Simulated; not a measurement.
C3H3FOSe can be A, `OC1(F)C=C[Se]1`, or B, `CC1(F)OC1=[Se]`.

Program: an electronic-structure code. Geometries: PBE0-D4/def2-TZVP. ΔE: electronic, gas phase. CCSD(T)/CBS is the MP2 limit (def2-TZVPP, def2-QZVPP) plus CCSD(T) − MP2 in def2-TZVPP, frozen cores. DFT in def2-TZVPP. B3LYP here is the variant with VWN-RPA as its local correlation; programs differ in this. For Se outer-core shells are correlated without core-valence functions, which leaves a few kJ/mol of doubt a bond. Scalar relativity is left out up to krypton. Each species was taken in one conformer, which may not be the lowest.

A:

Z-matrix (Å, degrees):
```
C
F 1 1.362
C 1 1.497 2 114.9
Se 1 2.064 2 110.4 3 -98.5
O 1 1.349 2 110.0 3 130.2
C 3 1.328 1 102.6 2 -112.7
H 3 1.083 1 126.0 2 68.6
H 5 0.964 1 109.6 2 53.5
H 6 1.081 3 131.7 1 -178.8
```

B:

```xyz
9

C     0.968   -0.177    0.636
C    -0.371    0.269    0.179
F    -1.152    0.702    1.177
O    -0.429    1.143   -0.984
C    -1.008   -0.053   -1.071
Se   -1.900   -1.017   -2.205
H     1.468    0.641    1.158
H     1.571   -0.493   -0.214
H     0.853   -1.016    1.324
```

(1) Which isomer does CCSD(T)/CBS put lower? Give the gap. (An estimate is asked.)

(2) Give E(B) − E(A) in kJ/mol with B3LYP-D4, PBE-D4, CCSD/def2-TZVPP, B3LYP, B2PLYP, PBE0-D4, HF/def2-TZVPP. (Best estimate.)

Largest T1 diagnostic: 0.015.

Answers

(1) The calculation gave: A, by 25.1 kJ/mol.

(2) Computed: B3LYP-D4 14.5, PBE-D4 8.0, CCSD/def2-TZVPP 25.3, B3LYP 9.2, B2PLYP 10.1, PBE0-D4 16.8, HF/def2-TZVPP 23.3. None reverses the order clearly.

From PBE to PBE0 (25 % exact exchange), in def2-TZVPP and without D4, E(B) − E(A) moves by +9.5 kJ/mol. The D4 term adds +5.3 kJ/mol with B3LYP and +2.4 kJ/mol with PBE0; it sums over pairs of atoms, weighted by their polarisabilities, and B3LYP, whose exchange is more repulsive, gets the larger term.

Wall-clock times of runs on species here (9 atoms): PBE-D4/def2-TZVPP single point (2 runs), 1.1 to 3.4 s each; PBE0-D4/def2-TZVPP single point (2 runs), 1.3 to 4.2 s each; B3LYP-D4/def2-TZVPP single point (2 runs), 1.9 to 6.5 s each; PBE0-D4/def2-TZVP relaxation (2 runs), 14 to 43 s each; PBE0-D4/def2-TZVP vibrational analysis, 72 s; CCSD(T)/def2-TZVPP single point (2 runs), 78 s to 6.4 min each. They ran on 4 threads of AMD EPYC 9R45 or Arm Neoverse V1. The hosts were shared, so the times are rough. The program was a development build.
